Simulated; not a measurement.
`OB[CH2][AlH2]` + CH₄ → `CB[CH2][AlH2]` + H₂O at 298.15 K and 1 bar (formal exchange of groups at a B–O bond).

Computed with an electronic-structure code on PBE0-D4/def2-TZVP structures; ΔE is electronic, products minus reactants. CCSD(T)/CBS is the MP2 limit (def2-TZVPP, def2-QZVPP) plus CCSD(T) − MP2 in def2-TZVPP, frozen cores. This one scheme is used for every species. Each species was taken in one conformer, which may not be the lowest.

```
        species  CCSD(T)/CBS energy (Eh)  H − E (kJ/mol)  S (J/(mol·K))
`OB[CH2][AlH2]`               -383.69129           197.1          333.5
            CH₄                -40.46206           127.4          186.2
`CB[CH2][AlH2]`               -347.72419           254.2          349.4
            H₂O                -76.37941            66.4          188.7
```

H − E and S are ideal-gas, rigid-rotor, harmonic terms from PBE0-D4/def2-TZVP, for one conformer and one mirror image of each species. 1 Eh = 2625.50 kJ/mol, R = 8.31446 J/(mol·K).

By hand: ΔE, ΔH, ΔS and ΔG.

ΔE = (-347.72419) + (-76.37941) − (-383.69129) − (-40.46206) = 0.04975 Eh = 130.6 kJ/mol. Δ(H − E) = 254.2 + 66.4 − 197.1 − 127.4 = -3.9, so ΔH = 126.7 kJ/mol. ΔS = 349.4 + 188.7 − 333.5 − 186.2 = 18.4 J/(mol·K). ΔG = 126.7 − 298.15 × (18.4)/1000 = 121.2 kJ/mol.

By hand: the equilibrium constant, and the temperature at which ΔG would vanish if ΔH and ΔS stayed fixed.

log₁₀ K = −ΔG/(RT ln 10) = -21.2. ΔG = 0 at ΔH/ΔS = 6886 K, far beyond where these terms or the molecules hold.

ΔH outweighs TΔS. A doubt of 5 kJ/mol in ΔE shifts log₁₀ K by 0.9 here. Other conformers and mirror images would add mixing entropy, several J/(mol·K) or more a flexible species. Modes under 60 cm⁻¹, often nearly free rotors, make the harmonic entropy too high. These are equilibria of isolated gas molecules and say nothing of rates. Largest T1 diagnostic: 0.012 (customary marks: 0.02 for closed shells, 0.045 for open ones).

Wall-clock times of runs on species here (3 to 12 atoms): PBE0-D4/def2-TZVPP single point (4 runs), 0.2 to 3.6 s each; CCSD(T)/def2-QZVPP single point (2 runs), 1.4 to 4.8 s each; MP2/def2-QZVPP single point (2 runs), 25 to 27 s each; PBE0-D4/def2-TZVP relaxation (4 runs), 0.8 to 91 s each; CCSD(T)/def2-TZVPP single point (4 runs), 0.3 s to 5.4 min each; PBE0-D4/def2-TZVP vibrational analysis (4 runs), 0.8 s to 2.7 min each. They ran on 2 threads of AMD EPYC 7B13 or Arm Neoverse V1 (where recorded). Some hosts were shared, so the times are rough. The program was a development build.
